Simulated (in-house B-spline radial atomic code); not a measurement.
Orbital energies and mean radii along the 47-electron series, configuration [Kr] 4d10 4f1. The effective charge is n√(-2ε), a non-relativistic measure. Computed with a radial B-spline atomic code at the basis-set limit: Dirac-Hartree-Fock, average of the configuration, finite nuclei.

```json
{"ion": "Au32+", "Z": "79", "energy of 4f7/2 (Eh)": "-43.719", "mean radius of 4f7/2 (bohr)": "0.38801", "energy of 4d3/2 (Eh)": "-53.125", "mean radius of 4d3/2 (bohr)": "0.4027", "energy of 4p3/2 (Eh)": "-60.543", "mean radius of 4p3/2 (bohr)": "0.4083", "energy of 4s1/2 (Eh)": "-69.383", "mean radius of 4s1/2 (bohr)": "0.38481", "effective charge of 4f7/2": "37.403"}
{"ion": "Hg33+", "Z": "80", "energy of 4f7/2 (Eh)": "-46.204", "mean radius of 4f7/2 (bohr)": "0.37917", "energy of 4d3/2 (Eh)": "-55.882", "mean radius of 4d3/2 (bohr)": "0.39446", "energy of 4p3/2 (Eh)": "-63.473", "mean radius of 4p3/2 (bohr)": "0.40066", "energy of 4s1/2 (Eh)": "-72.745", "mean radius of 4s1/2 (bohr)": "0.3773", "effective charge of 4f7/2": "38.452"}
{"ion": "Tl34+", "Z": "81", "energy of 4f7/2 (Eh)": "?", "mean radius of 4f7/2 (bohr)": "?", "energy of 4d3/2 (Eh)": "?", "mean radius of 4d3/2 (bohr)": "?", "energy of 4p3/2 (Eh)": "?", "mean radius of 4p3/2 (bohr)": "?", "energy of 4s1/2 (Eh)": "?", "mean radius of 4s1/2 (bohr)": "?", "effective charge of 4f7/2": "?"}
{"ion": "Pb35+", "Z": "82", "energy of 4f7/2 (Eh)": "?", "mean radius of 4f7/2 (bohr)": "?", "energy of 4d3/2 (Eh)": "?", "mean radius of 4d3/2 (bohr)": "?", "energy of 4p3/2 (Eh)": "?", "mean radius of 4p3/2 (bohr)": "?", "energy of 4s1/2 (Eh)": "?", "mean radius of 4s1/2 (bohr)": "?", "effective charge of 4f7/2": "?"}
{"ion": "Bi36+", "Z": "83", "energy of 4f7/2 (Eh)": "-54.034", "mean radius of 4f7/2 (bohr)": "0.35509", "energy of 4d3/2 (Eh)": "-64.558", "mean radius of 4d3/2 (bohr)": "0.37162", "energy of 4p3/2 (Eh)": "-72.667", "mean radius of 4p3/2 (bohr)": "0.37932", "energy of 4s1/2 (Eh)": "-83.36", "mean radius of 4s1/2 (bohr)": "0.35615", "effective charge of 4f7/2": "41.582"}
{"ion": "Po37+", "Z": "84", "energy of 4f7/2 (Eh)": "?", "mean radius of 4f7/2 (bohr)": "?", "energy of 4d3/2 (Eh)": "?", "mean radius of 4d3/2 (bohr)": "?", "energy of 4p3/2 (Eh)": "?", "mean radius of 4p3/2 (bohr)": "?", "energy of 4s1/2 (Eh)": "?", "mean radius of 4s1/2 (bohr)": "?", "effective charge of 4f7/2": "?"}
{"ion": "At38+", "Z": "85", "energy of 4f7/2 (Eh)": "-59.567", "mean radius of 4f7/2 (bohr)": "0.34077", "energy of 4d3/2 (Eh)": "-70.68", "mean radius of 4d3/2 (bohr)": "0.35778", "energy of 4p3/2 (Eh)": "-79.136", "mean radius of 4p3/2 (bohr)": "0.36626", "energy of 4s1/2 (Eh)": "-90.889", "mean radius of 4s1/2 (bohr)": "0.3431", "effective charge of 4f7/2": "43.659"}
{"ion": "Rn39+", "Z": "86", "energy of 4f7/2 (Eh)": "-62.427", "mean radius of 4f7/2 (bohr)": "0.33406", "energy of 4d3/2 (Eh)": "-73.842", "mean radius of 4d3/2 (bohr)": "0.35122", "energy of 4p3/2 (Eh)": "-82.474", "mean radius of 4p3/2 (bohr)": "0.36005", "energy of 4s1/2 (Eh)": "-94.791", "mean radius of 4s1/2 (bohr)": "0.33686", "effective charge of 4f7/2": "44.695"}
{"ion": "Fr40+", "Z": "87", "energy of 4f7/2 (Eh)": "-65.35", "mean radius of 4f7/2 (bohr)": "0.32763", "energy of 4d3/2 (Eh)": "-77.072", "mean radius of 4d3/2 (bohr)": "0.3449", "energy of 4p3/2 (Eh)": "-85.879", "mean radius of 4p3/2 (bohr)": "0.35404", "energy of 4s1/2 (Eh)": "-98.789", "mean radius of 4s1/2 (bohr)": "0.3308", "effective charge of 4f7/2": "45.73"}
{"ion": "Ra41+", "Z": "88", "energy of 4f7/2 (Eh)": "-68.335", "mean radius of 4f7/2 (bohr)": "0.32146", "energy of 4d3/2 (Eh)": "-80.37", "mean radius of 4d3/2 (bohr)": "0.33879", "energy of 4p3/2 (Eh)": "-89.354", "mean radius of 4p3/2 (bohr)": "0.34822", "energy of 4s1/2 (Eh)": "-102.88", "mean radius of 4s1/2 (bohr)": "0.32491", "effective charge of 4f7/2": "46.762"}
{"ion": "Ac42+", "Z": "89", "energy of 4f7/2 (Eh)": "-71.382", "mean radius of 4f7/2 (bohr)": "0.31552", "energy of 4d3/2 (Eh)": "-83.737", "mean radius of 4d3/2 (bohr)": "0.33289", "energy of 4p3/2 (Eh)": "-92.897", "mean radius of 4p3/2 (bohr)": "0.34258", "energy of 4s1/2 (Eh)": "-107.08", "mean radius of 4s1/2 (bohr)": "0.31918", "effective charge of 4f7/2": "47.793"}
{"ion": "Th43+", "Z": "90", "energy of 4f7/2 (Eh)": "-74.491", "mean radius of 4f7/2 (bohr)": "0.30982", "energy of 4d3/2 (Eh)": "-87.172", "mean radius of 4d3/2 (bohr)": "0.32718", "energy of 4p3/2 (Eh)": "-96.51", "mean radius of 4p3/2 (bohr)": "0.3371", "energy of 4s1/2 (Eh)": "-111.36", "mean radius of 4s1/2 (bohr)": "0.3136", "effective charge of 4f7/2": "48.823"}
{"ion": "Pa44+", "Z": "91", "energy of 4f7/2 (Eh)": "-77.662", "mean radius of 4f7/2 (bohr)": "0.30433", "energy of 4d3/2 (Eh)": "-90.675", "mean radius of 4d3/2 (bohr)": "0.32165", "energy of 4p3/2 (Eh)": "-100.19", "mean radius of 4p3/2 (bohr)": "0.33179", "energy of 4s1/2 (Eh)": "-115.76", "mean radius of 4s1/2 (bohr)": "0.30816", "effective charge of 4f7/2": "49.852"}
{"ion": "U45+", "Z": "92", "energy of 4f7/2 (Eh)": "-80.896", "mean radius of 4f7/2 (bohr)": "0.29903", "energy of 4d3/2 (Eh)": "-94.247", "mean radius of 4d3/2 (bohr)": "0.3163", "energy of 4p3/2 (Eh)": "-103.94", "mean radius of 4p3/2 (bohr)": "0.32664", "energy of 4s1/2 (Eh)": "-120.25", "mean radius of 4s1/2 (bohr)": "0.30288", "effective charge of 4f7/2": "50.879"}
{"ion": "Np46+", "Z": "93", "energy of 4f7/2 (Eh)": "-84.191", "mean radius of 4f7/2 (bohr)": "0.29393", "energy of 4d3/2 (Eh)": "-97.888", "mean radius of 4d3/2 (bohr)": "0.31112", "energy of 4p3/2 (Eh)": "-107.76", "mean radius of 4p3/2 (bohr)": "0.32163", "energy of 4s1/2 (Eh)": "-124.84", "mean radius of 4s1/2 (bohr)": "0.29771", "effective charge of 4f7/2": "51.905"}
{"ion": "Pu47+", "Z": "94", "energy of 4f7/2 (Eh)": "-87.549", "mean radius of 4f7/2 (bohr)": "0.28901", "energy of 4d3/2 (Eh)": "-101.6", "mean radius of 4d3/2 (bohr)": "0.30609", "energy of 4p3/2 (Eh)": "-111.65", "mean radius of 4p3/2 (bohr)": "0.31676", "energy of 4s1/2 (Eh)": "-129.54", "mean radius of 4s1/2 (bohr)": "0.29269", "effective charge of 4f7/2": "52.93"}
{"ion": "Am48+", "Z": "95", "energy of 4f7/2 (Eh)": "-90.968", "mean radius of 4f7/2 (bohr)": "0.28425", "energy of 4d3/2 (Eh)": "-105.38", "mean radius of 4d3/2 (bohr)": "0.30122", "energy of 4p3/2 (Eh)": "-115.61", "mean radius of 4p3/2 (bohr)": "0.31204", "energy of 4s1/2 (Eh)": "-134.35", "mean radius of 4s1/2 (bohr)": "0.28778", "effective charge of 4f7/2": "53.954"}
```

(1) Fill in the row of Tl34+.

(2) Fill in the row of Pb35+.

(3) Fill in the row of Po37+.

(4) How does the screening of 4f7/2 change?

Results:

(1) energy of 4f7/2 (Eh): -48.751; mean radius of 4f7/2 (bohr): 0.37076; energy of 4d3/2 (Eh): -58.707; mean radius of 4d3/2 (bohr): 0.38655; energy of 4p3/2 (Eh): -66.469; mean radius of 4p3/2 (bohr): 0.39329; energy of 4s1/2 (Eh): -76.195; mean radius of 4s1/2 (bohr): 0.37002; effective charge of 4f7/2: 39.497.

(2) energy of 4f7/2 (Eh): -51.361; mean radius of 4f7/2 (bohr): 0.36274; energy of 4d3/2 (Eh): -61.599; mean radius of 4d3/2 (bohr): 0.37894; energy of 4p3/2 (Eh): -69.534; mean radius of 4p3/2 (bohr): 0.38618; energy of 4s1/2 (Eh): -79.733; mean radius of 4s1/2 (bohr): 0.36298; effective charge of 4f7/2: 40.541.

(3) energy of 4f7/2 (Eh): -56.769; mean radius of 4f7/2 (bohr): 0.34777; energy of 4d3/2 (Eh): -67.585; mean radius of 4d3/2 (bohr): 0.36457; energy of 4p3/2 (Eh): -75.868; mean radius of 4p3/2 (bohr): 0.37268; energy of 4s1/2 (Eh): -87.079; mean radius of 4s1/2 (bohr): 0.34953; effective charge of 4f7/2: 42.622.

(4) Z less the effective charge goes from 41.60 at Z = 79 to 41.05 at Z = 95; as the effective charge is taken from the energy by the non-relativistic formula, relativistic binding enters this too.

Cost: 17 timed runs behind this took 0.54 to 2.7 s of wall time each (median 0.92 s), on one thread (processor not recorded).
